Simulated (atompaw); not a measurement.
**magnesium (Mg) PAW (atompaw): all-electron and pseudo phase curves**

| Item | Value |
| --- | --- |
| Element | magnesium |
| Generator | atompaw 4.2.0.5 |
| Type | PAW |
| Functional | PBE |
| Relativity | scalar-relativistic |
| Frozen core | [He] |
| Valence charge | 10 |
| Reference configuration | 2s2 2p6 3s2 3p0 |
| Partial waves | 2s (bound); 3s (bound); 2p (bound); 3p (bound, empty); 3d channel at -0.15 Ry |
| Local potential | bessel scheme, radius 1.00 bohr |
| Core correction | smooth core density matched at 0.95 bohr |
| Augmentation charge | sinc compensation charge, radius 1.05 bohr; PAW radius 1.40 bohr; waves and projectors: bloechl |

The phase is arctan(r·u′/u) with u = r·R(r), unwrapped; energies in Ry, scanned from -8 to 5 Ry. A pole is an energy at which the radial function vanishes at the test radius. The pseudo phase is shifted by a multiple of π to meet the all-electron one at the reference energy, and phase errors are pseudo minus all-electron; the curves can meet again beyond the range given. Levels narrower than the energy grid can be missing from the lists of poles.

```csv
channel,radius (bohr),reference energy (Ry),"poles, all-electron","poles, pseudo",unbroken range about the reference energy with phases within 0.05 rad,phase error 1 Ry above the reference energy (rad)
s,1.41,-0.35,-5.29,-5.29,the whole range,+0.000
p,1.41,-0.10,-2.81,-2.81,the whole range,+0.000
d,1.41,-0.15,none,none,the whole range,+0.000
```

Phases in the d channel:

```csv
E (Ry),all-electron,pseudo
-8.00,1.339,1.339
-7.52,1.333,1.333
-7.04,1.326,1.326
-6.56,1.319,1.319
-6.08,1.311,1.312
-5.60,1.303,1.303
-5.12,1.294,1.294
-4.64,1.284,1.284
-4.16,1.273,1.273
-3.68,1.260,1.260
-3.20,1.246,1.246
-2.72,1.230,1.230
-2.24,1.212,1.212
-1.76,1.191,1.191
-1.28,1.166,1.166
-0.80,1.136,1.136
-0.32,1.100,1.100
0.16,1.056,1.056
0.64,0.999,0.999
1.12,0.925,0.926
1.60,0.826,0.827
2.08,0.687,0.690
2.56,0.490,0.496
3.04,0.215,0.227
3.52,-0.132,-0.112
4.00,-0.485,-0.460
4.48,-0.773,-0.748
4.96,-0.982,-0.958
```

Cost: the atompaw run behind this took 2.6 s of wall time on one thread (processor not recorded).
